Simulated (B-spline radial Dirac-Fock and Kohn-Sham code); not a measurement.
Core-level shifts of californium with charge state

Calculated with a B-spline atomic structure program, using relaxed Dirac-Fock hole states (ΔSCF) with Breit and QED corrections and a finite nucleus. Each ion is free and in its tabulated ground configuration. The model has no electron correlation.

Reference: Cf¹⁰⁺, [Xe] 4f14 5d10 5f6 6s2 6p2, with L1 (2s) 26194.3 eV, M2 (3p1/2) 6529.1 eV, M3 (3p3/2) 5300.9 eV, N2 (4p1/2) 1803.4 eV, O3 (5p3/2) 427.0 eV, Kα1 (K-L3) 115029.9 eV, Kβ1 (K-M3) 129809.3 eV, Lα1 (L3-M5) 15656.2 eV. Shifts from it, in eV (a dash: the subshell is empty, belongs to an open shell averaged over j, or its hole state is left out as unreliable):

```
  ion               configuration  L1 (2s)  M2 (3p1/2)  M3 (3p3/2)  N2 (4p1/2)  O3 (5p3/2)    Kα1    Kβ1    Lα1
Cf¹¹⁺  [Xe] 4f14 5d10 5f5 6s2 6p2    +26.3       +26.7       +26.7       +26.3       +24.3  -0.49  -0.85  -0.34
Cf¹²⁺  [Xe] 4f14 5d10 5f4 6s2 6p2    +53.8       +54.6       +54.5       +53.6       +49.3  -1.01  -1.75  -0.70
Cf¹³⁺  [Xe] 4f14 5d10 5f3 6s2 6p2        ?           ?           ?           ?           ?      ?      ?      ?
Cf¹⁴⁺  [Xe] 4f14 5d10 5f3 6s2 6p1   +105.2      +105.9      +105.8      +104.0       +95.8  -0.88  -1.52  -0.67
```

Problem. Give the missing shifts for Cf¹³⁺.

Solution. L1 (2s) +82.3, M2 (3p1/2) +83.5, M3 (3p3/2) +83.5, N2 (4p1/2) +82.0, O3 (5p3/2) +75.0, Kα1 -1.57, Kβ1 -2.69, Lα1 -1.07 (eV).

Over this range L1 (2s) moves by +105.2 eV and Kα1 by -0.9 eV: a line is a difference of two levels that shift in the same direction.
